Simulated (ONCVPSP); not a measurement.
## Pseudopotential generation for neodymium (Nd): ONCV, PBEsol, fully relativistic.

* Element: neodymium (Nd)
* Generator: ONCVPSP 4.0.1
* Type: optimised norm-conserving Vanderbilt (ONCV)
* Functional: PBEsol
* Relativity: fully relativistic
* Frozen core: [Kr]
* Valence charge: 24
* Reference configuration: 4d10 4f4 5s2 5p6 6s2
* Partial waves: 5s+6s: rc 2.00 bohr, ncon 4, nbas 7, qcut 5.8 1/bohr, 2 projectors; 5p: rc 0.70 bohr, ncon 4, nbas 7, qcut 10.7 1/bohr, 2 projectors, debl 3.5 Ha; 4d: rc 1.10 bohr, ncon 3, nbas 7, qcut 12.8 1/bohr, 2 projectors, debl 1.1 Ha; 4f: rc 0.85 bohr, ncon 3, nbas 7, qcut 13.3 1/bohr, 2 projectors, debl 3.7 Ha
* Local potential: polynomial inside 0.65 bohr (lpopt 5, dvloc0 0 Ha)
* Core correction: Teter function, fcfact 3.25, rcfact 1.4

Open shells are filled in proportion to 2j + 1.

All-electron outer shells of the reference configuration (PBEsol, scalar-relativistic, ld1.x):

```csv
shell,level (eV),outermost node (bohr),outermost maximum (bohr)
4d,-116.57,0.29,0.62
5s,-40.49,0.72,1.32
5p,-22.10,0.77,1.50
6s,-3.52,1.77,3.78
4f,-1.79,–,0.67
```

Does the generator finish with these settings?

No. ONCVPSP 4.0.1 stopped with "oncvpsp_r: lschvkbb convergence ERROR, n= 2 l= 1": the bound-state solver with the separable projectors failed. The 5p radius of 0.70 bohr lies inside the outermost node of the all-electron wave at 0.77 bohr.

Timing: the ONCVPSP run behind this lasted 3 s of wall time on one thread (processor not recorded).
